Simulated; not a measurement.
Reactions of C₂H₅BBrF, SMILES `BCC(F)Br`.

Isolated molecules relaxed with PBE0-D4/def2-TZVP; ΔE leaves out vibrations. CBS: MP2 limit from def2 TZ/QZ plus the TZ coupled-cluster correction, frozen cores. This one scheme is used for every species. DFT in def2-TZVPP. B3LYP here is the variant with VWN-RPA as its local correlation; programs differ in this. For Br outer-core shells are correlated without core-valence functions, which leaves a few kJ/mol of doubt a bond. Scalar relativity is left out up to krypton. One conformer a species, not always the lowest.

```csv
reaction,CCSD(T)/CBS(def2) (kcal/mol)
`BCC(F)Br` + `N=C(O)Cl` → `BOC(=N)Cl` + `CC(F)Br`,?
`BCC(F)Br` + `OBF` → `BOBF` + `CC(F)Br`,-27.1
`BCC(F)Br` + CH₃NH₂ → `BNC` + `CC(F)Br`,?
`BCC(F)Br` + `O[SiH3]` → `O[SiH2]C(F)Br` + `BC`,-2.6
`BCC(F)Br` + HCl → `BCC(Cl)Br` + H–F,-3.1
`BCC(F)Br` + H₂ → `CC(F)Br` + BH₃,-3.0
`BCC(F)Br` + `O[SiH3]` → `BCO[SiH3]` + `FCBr`,?
`BCC(F)Br` + `O[SiH](S)Cl` → `BO[SiH](S)Cl` + `CC(F)Br`,-31.1
`BCC(F)Br` + `B[NH][AlH2]` → `BC[N](B)[AlH2]` + `FCBr`,15.4
`BCC(F)Br` + NH₃ → `BCC(N)F` + HBr,-4.1
```

(1) Fill in the missing values. (Best estimate.)

Largest T1 diagnostic: 0.014, for `BOC(=N)Cl`.

Results:

(1) The program gave: `BCC(F)Br` + `N=C(O)Cl` → `BOC(=N)Cl` + `CC(F)Br`: -24.1 kcal/mol; `BCC(F)Br` + CH₃NH₂ → `BNC` + `CC(F)Br`: -37.5 kcal/mol; `BCC(F)Br` + `O[SiH3]` → `BCO[SiH3]` + `FCBr`: +19.5 kcal/mol.

Wall times of runs on species here (2 to 13 atoms): PBE0-D4/def2-TZVPP single point (25 runs), 0.05 to 6 s each; PBE0-D4/def2-TZVP vibrational analysis (20 runs), 0.15 s to 3.9 min each. They ran on 2 to 4 threads of various AMD EPYC, Arm Neoverse and Intel Xeon processors (where recorded). Some hosts were shared with other jobs. The program was a development build.
